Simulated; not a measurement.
Reactions of CH4Cl2SSi (`S[SiH](Cl)CCl`).

Gas-phase electronic energies from the program, PBE0-D4/def2-TZVP geometries. CBS: MP2 limit from def2 TZ/QZ plus the TZ coupled-cluster correction, frozen cores. This one scheme is used for every species. DFT in def2-TZVPP. Elements past krypton have def2 core potentials. For Br, Se, Te outer-core shells are correlated without core-valence functions, which leaves a few kJ/mol of doubt a bond. Scalar relativity is left out up to krypton. Each species was taken in one conformer, which may not be the lowest.

```tsv
reaction	CCSD(T)/CBS(def2) (eV)
`S[SiH](Cl)CCl` → `C[Si](S)(Cl)Cl`	-1.86
`S[SiH](Cl)CCl` + H₂ → `S[SiH2]CCl` + HCl	0.86
`S[SiH](Cl)CCl` → `CCl` + `S[Si]Cl`	?
`S[SiH](Cl)CCl` + `[SiH3][TeH]` → `[SiH3][Te]CCl` + `S[SiH2]Cl`	0.47
`S[SiH](Cl)CCl` + `C[SiH]1[SiH2][SiH2]1` → `S[SiH2]CCl` + `C[Si]1(Cl)[SiH2][SiH2]1`	0.11
`S[SiH](Cl)CCl` → `CS[SiH](Cl)Cl`	-1.20
`S[SiH](Cl)CCl` + HCl → `S[SiH](Cl)Cl` + `CCl`	?
`S[SiH](Cl)CCl` + H₂O → `O[SiH](S)CCl` + HCl	?
`S[SiH](Cl)CCl` + `NB(S)Br` → `N[SiH](Cl)CCl` + `SB(S)Br`	0.42
`S[SiH](Cl)CCl` + `CNC=[Se]` → `CN[SiH](S)Cl` + `ClCC=[Se]`	-0.02
```

(1) Fill in the missing values. (Best estimate.)

Largest T1 diagnostic: 0.016, for `CNC=[Se]`.

## Answers

(1) The calculation gave: `S[SiH](Cl)CCl` → `CCl` + `S[Si]Cl`: +1.38 eV; `S[SiH](Cl)CCl` + HCl → `S[SiH](Cl)Cl` + `CCl`: -0.99 eV; `S[SiH](Cl)CCl` + H₂O → `O[SiH](S)CCl` + HCl: +0.01 eV.

Wall-clock times of runs on species here (2 to 12 atoms): PBE0-D4/def2-TZVPP single point (22 runs), 0.05 to 9.5 s each; PBE0-D4/def2-TZVP vibrational analysis (17 runs), 0.15 s to 8.4 min each. They ran on 2 to 4 threads of various AMD EPYC, Arm Neoverse and Intel Xeon processors (where recorded). Some hosts were shared, so the times are rough. The program was a development build.
